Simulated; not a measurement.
Consider the ligand exchange at a Ga–F bond: `[CH3][Ga]([F])[F]` + H₂S → `[CH3][Ga]([F])[SH]` + H–F.

Computed with an electronic-structure code on PBE0-D4/def2-TZVP structures; ΔE is electronic, products minus reactants. CCSD(T)/CBS adds triple-zeta CCSD(T) − MP2 to the extrapolated MP2 energy (def2 sets, frozen cores). This one scheme is used for every species. For Ga outer-core shells are correlated without core-valence functions, which leaves a few kJ/mol of doubt a bond. Scalar relativity is left out up to krypton. Each species was taken in one conformer, which may not be the lowest.

`[CH3][Ga]([F])[F]`:

Cartesian coordinates in Å:
```
C 0.222 -0.722 0.586
Ga -0.224 0.733 -0.609
F 0.806 2.108 -0.928
F -1.715 0.860 -1.512
H -0.315 -1.624 0.294
H 1.296 -0.903 0.567
H -0.069 -0.453 1.603
```

H₂S:

```xyz
3

S     0.444   -0.260    0.345
H    -0.465   -0.741   -0.515
H     0.021    1.001    0.170
```

`[CH3][Ga]([F])[SH]`:

```xyz
8

C    -0.896   -0.620    0.554
Ga    0.243    0.254   -0.761
F    -0.243    0.198   -2.451
S     2.121    1.359   -0.530
H    -1.896   -0.185    0.511
H    -0.499   -0.512    1.563
H    -0.977   -1.681    0.311
H     2.147    1.187    0.802
```

H–F:

Z-matrix (Å, degrees):
```
F
H 1 0.920
```

```tsv
species	CCSD(T)/CBS(def2) energy (Eh)
`[CH3][Ga]([F])[F]`	-2163.48179
H₂S	-398.97279
`[CH3][Ga]([F])[SH]`	-2462.06172
H–F	-100.39570
```

Q: Work out ΔE.

A: ΔE = (-2462.06172) + (-100.39570) − (-2163.48179) − (-398.97279) = -0.00284 Eh = -0.08 eV.

Largest T1 diagnostic among the species: 0.014.

From PBE to PBE0 (25 % exact exchange), in def2-TZVPP and without D4, ΔE moves by −0.03 eV. Leaving LDA and LC-ωPBE aside and taking each functional with its dispersion term where it has one, the values, not all of them listed here, spread over 0.17 eV, from HSE06-D4 to CAM-B3LYP-D4. LDA lies −0.06 eV from PBE without D4.

Wall-clock times of runs on species here (2 to 8 atoms): PBE0-D4/def2-TZVPP single point (4 runs), 0.15 to 3.3 s each; CAM-B3LYP-D4/def2-TZVPP single point (4 runs), 0.2 to 3.2 s each; B3LYP-D4/def2-TZVPP single point (4 runs), 0.25 to 3.7 s each; PBE0-D4/def2-TZVP relaxation (4 runs), 0.6 to 90 s each; CCSD(T)/def2-TZVPP single point (4 runs), 0.25 to 85 s each; PBE0-D4/def2-TZVP vibrational analysis (4 runs), 1.2 to 93 s each. They ran on 2 to 4 threads of Arm Neoverse V1 (where recorded). Some hosts were shared, so the times are rough. The program was a development build.
